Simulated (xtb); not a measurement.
Relaxation of Ge2H8Si2 (drawn as [GeH3][Si@H]1[SiH2][GeH2]1). Method: GFN2-xTB (xtb).

```bash
xtb start.xyz --gfn 2 --chrg 0 --uhf 0 --ohess vtight --cycles 600 --iterations 500
```

```xyz
12

Ge    -0.471801    -1.779184     1.101176
Ge     1.250209     1.454968    -0.030497
Si    -0.845414     1.297581    -1.029926
Si     0.303905    -0.557255    -0.701788
H     -1.048344    -0.805981     2.160883
H     -1.583460    -2.749385     0.626722
H      0.698613    -2.585812     1.718870
H      1.209298     1.679579     1.502661
H      2.367239     1.969004    -0.974098
H     -0.859612     1.771459    -2.421703
H     -1.953787     1.501128    -0.085211
H      0.933190    -1.196111    -1.866952
```

Output:

```
   -------------------------------------------------
          |                Calculation Setup                |
           -------------------------------------------------

          program call               : xtb start.xyz --gfn 2 --chrg 0 --uhf 0 --ohess vtight --cycles 600 --iterations 500
          coordinate file            : start.xyz


           -------------------------------------------------
          |                 G F N 2 - x T B                 |
           -------------------------------------------------

        Reference                      10.1021/acs.jctc.8b01176
      * Hamiltonian:
        H0-scaling (s, p, d)           1.850000    2.230000    2.230000
        zeta-weighting                 0.500000
      * Dispersion:
        s8                             2.700000
        a1                             0.520000
        a2                             5.000000
        s9                             5.000000
      * Repulsion:
        kExp                           1.500000    1.000000
        rExp                           1.000000
      * Coulomb:
        alpha                          2.000000
        third order                    shell-resolved
        anisotropic                    true
        a3                             3.000000
        a5                             4.000000
        cn-shift                       1.200000
        cn-exp                         4.000000
        max-rad                        5.000000


          ...................................................
          :                      SETUP                      :
          :.................................................:
          :  # basis functions                  48          :
          :  # atomic orbitals                  44          :
          :  # shells                           20          :
          :  # electrons                        24          :
          :  max. iterations                   500          :
          :  Hamiltonian                  GFN2-xTB          :
          :  restarted?                      false          :
          :  GBSA solvation                  false          :
          :  PC potential                    false          :
          :  electronic temp.          300.0000000     K    :
          :  accuracy                    1.0000000          :
          :  -> integral cutoff          0.2500000E+02      :
          :  -> integral neglect         0.1000000E-07      :
          :  -> SCF convergence          0.1000000E-05 Eh   :
          :  -> wf. convergence          0.1000000E-03 e    :
          :  Broyden damping             0.4000000          :
          :  net charge                          0          :
          :  unpaired electrons                  0          :
          ...................................................

 iter      E             dE          RMSdq      gap      omega  full diag
   1    -11.0527974 -0.110528E+02  0.922E+00    2.91       0.0  T
   2    -10.7776967  0.275101E+00  0.119E+01    2.39       1.0  T
   3    -11.3636636 -0.585967E+00  0.380E+00    3.44       1.0  T
   4    -11.3448171  0.188465E-01  0.355E+00    3.21       1.0  T
   5    -11.3596174 -0.148002E-01  0.122E+00    3.26       1.0  T
   6    -11.3678694 -0.825207E-02  0.635E-01    3.39       1.0  T
   7    -11.3687092 -0.839803E-03  0.295E-01    3.36       1.0  T
   8    -11.3687830 -0.737565E-04  0.170E-01    3.37       1.0  T
   9    -11.3688227 -0.396670E-04  0.989E-02    3.36       1.0  T
  10    -11.3688344 -0.116913E-04  0.299E-02    3.36       1.0  T
  11    -11.3688346 -0.277443E-06  0.148E-02    3.36       1.9  T
  12    -11.3688350 -0.410746E-06  0.106E-02    3.36       2.7  T
  13    -11.3688352 -0.189586E-06  0.275E-03    3.36      10.5  T
  14    -11.3688352 -0.606294E-08  0.991E-04    3.36      29.1  T
  15    -11.3688352 -0.139441E-08  0.355E-04    3.36      81.3  T

   *** convergence criteria satisfied after 15 iterations ***

         #    Occupation            Energy/Eh            Energy/eV
      -------------------------------------------------------------
         1        2.0000           -0.7598214             -20.6758
       ...           ...                  ...                  ...
         6        2.0000           -0.4361464             -11.8681
         7        2.0000           -0.4356696             -11.8552
         8        2.0000           -0.4349390             -11.8353
         9        2.0000           -0.4155136             -11.3067
        10        2.0000           -0.3841860             -10.4542
        11        2.0000           -0.3401113              -9.2549
        12        2.0000           -0.3334190              -9.0728 (HOMO)
        13                         -0.2099966              -5.7143 (LUMO)
        14                         -0.2069536              -5.6315
        15                         -0.1934302              -5.2635
        16                         -0.1858128              -5.0562
[...]
 q only:       -0.281       0.084      -0.816
   full:       -0.338      -0.121      -0.688       1.973
molecular quadrupole (traceless):
                xx          xy          yy          xz          yz          zz
 q only:       -0.432      -3.901      -1.401       1.707       2.976       1.833
  q+dip:       -0.902      -5.721      -1.398       1.424       3.007       2.300
   full:       -1.056      -4.281      -1.571       0.329       3.226       2.627

           -------------------------------------------------
          |                Geometry Summary                 |
           -------------------------------------------------

      molecular mass/u    :      209.4896237
   center of mass at/Å    :        0.2593910      -0.1231032       0.1298534
  moments of inertia/u·Å² :        0.1907490E+03   0.6693215E+03   0.7753707E+03
rotational constants/cm⁻¹ :        0.8837598E-01   0.2518615E-01   0.2174139E-01

 * 10 selected distances

     #   Z          #   Z                                           value/Å
     2  32 Ge       3  14 Si                                      2.4058751 (max)
     1  32 Ge       4  14 Si                                      2.3466103
     1  32 Ge       5   1 H                                       1.5036255
     1  32 Ge       6   1 H                                       1.5054941
     1  32 Ge       7   1 H                                       1.5031727
     2  32 Ge       8   1 H                                       1.5506816
     2  32 Ge       9   1 H                                       1.5506955
     3  14 Si      10   1 H                                       1.4729112 (min)
     3  14 Si      11   1 H                                       1.4753428
     4  14 Si      12   1 H                                       1.4763745

 * 3 distinct bonds (by element types)

   Z      Z             #   av. dist./Å        max./Å        min./Å
   1 H   14 Si          3     1.4748761     1.4763745     1.4729112
   1 H   32 Ge          5     1.5227339     1.5506955     1.5031727
  14 Si  32 Ge          2     2.3762427     2.4058751     2.3466103

           -------------------------------------------------
          |               Frequency Printout                |
           -------------------------------------------------
 projected vibrational frequencies (cm⁻¹)
eigval :       -0.00    -0.00    -0.00    -0.00     0.00     0.00
eigval :       49.36    50.28    60.73   123.65   150.38   214.26
eigval :      242.15   302.97   321.72   343.38   397.52   421.53
eigval :      482.00   500.12   545.19   589.86   601.01   812.64
eigval :      834.60   883.35   890.94   893.45  1599.26  1708.18
eigval :     1891.54  1983.85  1993.86  2101.31  2128.59  2144.68
 reduced masses (amu)
   1: 52.39   2: 46.41   3: 55.46   4: 57.45   5: 55.47   6: 60.09   7: 22.89   8: 31.90
   9: 30.91  10: 13.21  11: 40.08  12: 31.68  13:  4.76  14: 30.67  15:  8.03  16:  5.96
  17: 28.08  18:  7.52  19:  4.28  20:  4.22  21:  3.06  22:  3.66  23:  3.21  24:  3.56
  25:  2.72  26:  2.40  27:  1.56  28:  1.67  29:  1.81  30:  2.07  31:  1.47  32:  2.07
  33:  2.04  34:  1.95  35:  1.97  36:  1.83
 IR intensities (km·mol⁻¹)
   1:  0.55   2:  0.11   3:  0.15   4:  0.12   5:  0.07   6:  0.12   7:  1.16   8:  1.34
   9:  0.67  10:  5.95  11: 38.04  12: 17.21  13:  8.60  14: 21.65  15: 20.03  16: 40.88
  17:  3.31  18:  7.30  19: 11.02  20:139.77  21: 72.99  22:163.41  23:126.25  24:941.41
  25:212.48  26:624.37  27: 71.47  28:146.71  29:694.71  30:644.66  31:277.60  32:483.65
Molecule has no symmetry elements
It seems to be the C1 point group
  33:443.51  34:161.25  35:683.41  36:332.60
 Raman intensities (Ä⁴*amu⁻¹)
   1:  0.00   2:  0.00   3:  0.00   4:  0.00   5:  0.00   6:  0.00   7:  0.00   8:  0.00
   9:  0.00  10:  0.00  11:  0.00  12:  0.00  13:  0.00  14:  0.00  15:  0.00  16:  0.00
  17:  0.00  18:  0.00  19:  0.00  20:  0.00  21:  0.00  22:  0.00  23:  0.00  24:  0.00
  25:  0.00  26:  0.00  27:  0.00  28:  0.00  29:  0.00  30:  0.00  31:  0.00  32:  0.00
  33:  0.00  34:  0.00  35:  0.00  36:  0.00
 output can be read by thermo (or use thermo option).
 writing <g98.out> molden fake output.
 recommended (thermochemical) frequency scaling factor: 1.0
           -------------------------------------------------
          |             Thermodynamic Functions             |
           -------------------------------------------------

c1  symmetry found (for desy threshold:  0.10E+00) used in thermo

          ...................................................
          :                      SETUP                      :
          :.................................................:
          :  # frequencies                          30      :
          :  # imaginary freq.                       0      :
          :  linear?                             false      :
          :  only rotor calc.                    false      :
          :  symmetry                               c1      :
          :  rotational number                       1      :
          :  scaling factor                  1.0000000      :
          :  rotor cutoff                   50.0000000 cm⁻¹ :
          :  imag. cutoff                  -20.0000000 cm⁻¹ :
          :.................................................:

    mode    ω/cm⁻¹     T·S(HO)/kcal·mol⁻¹    T·S(FR)/kcal·mol⁻¹   T·S(vib)
   ------------------------------------------------------------------------
       1     49.36    -1.44387 ( 48.72%)    -1.06017 ( 51.28%)    -1.24710
       2     50.28    -1.43295 ( 50.57%)    -1.05469 ( 49.43%)    -1.24597
       3     60.73    -1.32175 ( 68.52%)    -0.99878 ( 31.48%)    -1.22009
       4    123.65    -0.90713 ( 97.40%)    -0.78825 (  2.60%)    -0.90403
       5    150.38    -0.79530 ( 98.79%)    -0.73029 (  1.21%)    -0.79452
       6    214.26    -0.59841 ( 99.70%)    -0.62543 (  0.30%)    -0.59849
       7    242.15    -0.53280 ( 99.82%)    -0.58918 (  0.18%)    -0.53290
   ------------------------------------------------------------------------

   temp. (K)  partition function   enthalpy   heat capacity  entropy
                                   cal/mol     cal/K/mol   cal/K/mol   J/K/mol
 298.15  VIB  0.368E+04             4977.883     28.500     31.372
         ROT  0.760E+06              888.752      2.981     29.891
         INT  0.280E+10             5866.635     31.481     61.263
         TR   0.293E+28             1481.254      4.968     41.903
         TOT                        7347.8893    36.4488   103.1660   431.6467

       T/K    H(0)-H(T)+PV         H(T)/Eh          T*S/Eh         G(T)/Eh
   ------------------------------------------------------------------------
    298.15    0.117096E-01    0.692615E-01    0.490175E-01    0.202439E-01
   ------------------------------------------------------------------------

         :::::::::::::::::::::::::::::::::::::::::::::::::::::
         ::                  THERMODYNAMIC                  ::
         :::::::::::::::::::::::::::::::::::::::::::::::::::::
         :: total free energy         -11.296505378923 Eh   ::
         ::.................................................::
         :: total energy              -11.316749321883 Eh   ::
         :: zero point energy           0.057551846605 Eh   ::
         :: G(RRHO) w/o ZPVE           -0.037307903646 Eh   ::
         :: G(RRHO) contrib.            0.020243942960 Eh   ::
         :::::::::::::::::::::::::::::::::::::::::::::::::::::

optimized geometry written to: xtbopt.xyz


           -------------------------------------------------
          | TOTAL ENERGY              -11.316749321883 Eh   |
          | TOTAL ENTHALPY            -11.247487868311 Eh   |
          | TOTAL FREE ENERGY         -11.296505378923 Eh   |
          | GRADIENT NORM               0.000371773972 Eh/α |
          | HOMO-LUMO GAP               2.225018717870 eV   |
           -------------------------------------------------
```

xtb reports convergence, with a final gradient norm of 0.00037 Eh/bohr and no imaginary frequencies: a local minimum at the GFN2-xTB level.
